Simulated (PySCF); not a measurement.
These 2 structures share the formula C3H2ClNSe. Method: PySCF, PBE0-D3(BJ)/def2-SVP geometry optimisation, gas phase. Energies are electronic, without zero-point or thermal terms, for one conformer each. No frequencies were run at this level. Point groups hold within 0.08 Å.

Task: Order them by energy at this level, lowest first, and give relative energies in kJ/mol.
A. `Clc1cc[se]n1`
B. `c1c(c[se]n1)Cl`

Result: A (0.0), B (11.8).

```json
{"SMILES": "Clc1cc[se]n1", "E (Eh)": "-3030.81432", "E rel (kJ/mol)": "0.0", "dipole (D)": "3.19", "point group": "Cs", "A, B, C (MHz)": "6285, 1090, 928.8"}
{"SMILES": "Clc1cn[se]c1", "E (Eh)": "-3030.80983", "E rel (kJ/mol)": "11.8", "dipole (D)": "1.64", "point group": "Cs", "A, B, C (MHz)": "6597, 1044, 901.2"}
```

Task: How do the relative energies change in single points at B3LYP/pcSseg-2 (no added dispersion term) on the same geometries?

Result: 
```json
{"SMILES": "Clc1cc[se]n1", "PBE0-D3(BJ)/def2-SVP (kJ/mol)": "0.0", "B3LYP/pcSseg-2 (kJ/mol)": "0.0", "shift": "0.0"}
{"SMILES": "Clc1cn[se]c1", "PBE0-D3(BJ)/def2-SVP (kJ/mol)": "11.8", "B3LYP/pcSseg-2 (kJ/mol)": "11.7", "shift": "-0.1"}
```

Each column counts from its own lowest isomer. The order is unchanged; the largest shift is 0.1 kJ/mol.

Task: As an exercise, what shares would exp(−E/RT) give at 2000 K from these electronic energies alone (no entropy, no degeneracies)?

Result: RT = 16.629 kJ/mol: Clc1cc[se]n1 67.0 %, Clc1cn[se]c1 33.0 %.

Wall-clock times with 8 atoms in the input: PBE0-D3(BJ)/def2-SVP geometry optimisation (2 runs), 24 to 35 s each; B3LYP/pcSseg-2 NMR shielding (2 runs), 36 to 39 s each. They ran on one thread (processor not recorded). The times give a sense of scale, and aren't a controlled comparison.
